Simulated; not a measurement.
Species: Pu IV. Configuration: [Rn] 5f5.

All-electron calculation, Dirac Kohn-Sham, PBE, spin-unpolarised, spherical densities, finite nucleus; open shells are shared between the two j in proportion to 2j + 1; Fermi nuclear charge, rms radius 5.8948 fm. Program: a radial shooting solver on a logarithmic mesh with Libxc functionals.

Energy parts (eV):
part                       energy
total                  -807312.95
kinetic                 998779.91
electron-nucleus      -2090489.00
Hartree                 297928.17
exchange-correlation    -13532.02

Orbitals (lengths in bohr, moments of r in powers of bohr; r(max) is where P^2 peaks; r(90%) holds 90 % of the orbital's charge):
orbital     occ.  eigenvalue (eV)    r(max)  r(90%)  small-component weight
1s1/2          2        -121896.4  0.007818  0.0246                1.34e-01
2s1/2          2        -22975.36   0.04700  0.0867                3.17e-02
2p1/2          2        -22198.60   0.03331  0.0749                3.19e-02
2p3/2          4        -17937.84   0.04250  0.0888                2.67e-02
3s1/2          2        -5859.520    0.1328   0.211                1.09e-02
3p1/2          2        -5499.784    0.1227   0.202                1.09e-02
3p3/2          4        -4512.539    0.1409   0.229                9.36e-03
3d3/2          4        -3937.064    0.1082   0.204                9.26e-03
3d5/2          6        -3739.107    0.1130   0.211                8.88e-03
4s1/2          2        -1530.828    0.2951   0.443                3.99e-03
4p1/2          2        -1366.423    0.2907   0.445                3.90e-03
4p3/2          4        -1106.238    0.3258   0.497                3.31e-03
4d3/2          4        -843.0718    0.3132   0.503                3.10e-03
4d5/2          6        -795.5266    0.3232   0.518                2.96e-03
4f5/2          6        -449.3364    0.2735   0.523                2.62e-03
4f7/2          8        -436.7137    0.2778   0.530                2.56e-03
5s1/2          2        -362.7355    0.6098   0.903                1.31e-03
5p1/2          2        -297.6422    0.6258   0.944                1.22e-03
5p3/2          4        -234.4223    0.6978    1.06                1.01e-03
5d3/2          4        -138.5703    0.7498    1.20                8.12e-04
5d5/2          6        -129.1354    0.7731    1.24                7.66e-04
5f5/2    2.14286         -28.7706    0.9719    2.04                3.68e-04
5f7/2    2.85714         -27.6329    0.9910    2.10                3.52e-04
6s1/2          2         -74.8705     1.291    1.99                3.23e-04
6p1/2          2         -55.6591     1.402    2.23                2.61e-04
6p3/2          4         -45.0427     1.593    2.55                2.01e-04

The highest occupied level is 5f7/2 at -27.633 eV. For comparison, the ionisation energy in NIST's Atomic Spectra Database is 35.0 eV (semi-empirical). In exact Kohn-Sham theory the highest level is minus the ionisation energy, but local and semilocal functionals leave it too shallow, through self-interaction and a potential that decays too fast; potentials with the right tail come closer. Summed over all electrons, <r^2> = 51.30 bohr^2, which gives a Langevin (diamagnetic) susceptibility term of -40.6 x 10^-6 cm^3/mol. The density falls to 0.001 e/bohr^3 at r = 3.54 bohr.

Beside tabulated values, note that spin-unpolarised runs miss the spin-polarisation part of the exchange energy of open shells.

Time and hardware: the calculation behind this took 0.25 s (wall time) on one thread (processor not recorded).
